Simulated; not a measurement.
Input:

Input:
```yaml
crystal:
  periodic: [false, false, false]
  atoms:
    - {symbol: Sn, position_ang: [-0.00000000, -0.00000000, -0.28788838]}
    - {symbol: F, position_ang: [0.00000000, 0.00000000, 1.59937991]}
basis:
  gaussian:
    orbitals: def2-TZVP
hamiltonian:
  xc: {name: PBE}
total_charge: 1
relax: {f_tol: 0.003, max_steps: 100}
```

### Question
Which total energy does the run end on?

### Answer
-313.85473 Eh (PBE/def2-TZVP). The basis has 81 functions.
